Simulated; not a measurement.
Values are calculated unless marked as measured or tabulated.
The berkelium anion Bk-, 98 electrons, occupied as [Rn] 5f10 7s2. Code: a radial shooting solver on a logarithmic mesh with Libxc functionals. Model: scalar-relativistic Kohn-Sham, LDA (Slater exchange, VWN5 correlation), spin-polarised, spherical densities, point nucleus; open shells are filled with parallel spins first (spin-orbit coupling, left out, can overturn this in heavy ions); hard spherical wall at 12 bohr.

Unscreened Slater integrals over Kohn-Sham orbitals (eV). They are taken over the spin-up orbitals.

integral     value
F0(5f,5f)   19.515
F2(5f,5f)   9.3597
F4(5f,5f)   6.0269
F6(5f,5f)   4.3978
F0(5f,7s)   7.0368
G3(5f,7s)  0.37702
F0(5f,6p)   15.971
F2(5f,6p)   7.0116
G2(5f,6p)   4.8288
G4(5f,6p)   3.4878
F0(7s,7s)   5.4287
F0(7s,6p)   6.9257
G1(7s,6p)  0.56041
F0(6p,6p)   14.414
F2(6p,6p)   7.8090

Derived for the open shells (J is the average intra-shell exchange parameter used in DFT+U). 5f: F4/F2 = 0.644, F6/F2 = 0.470, J = (286 F2 + 195 F4 + 250 F6)/6435 = 0.7695 eV.

Time and hardware: the calculation behind this took 0.63 s on one thread (processor not recorded).
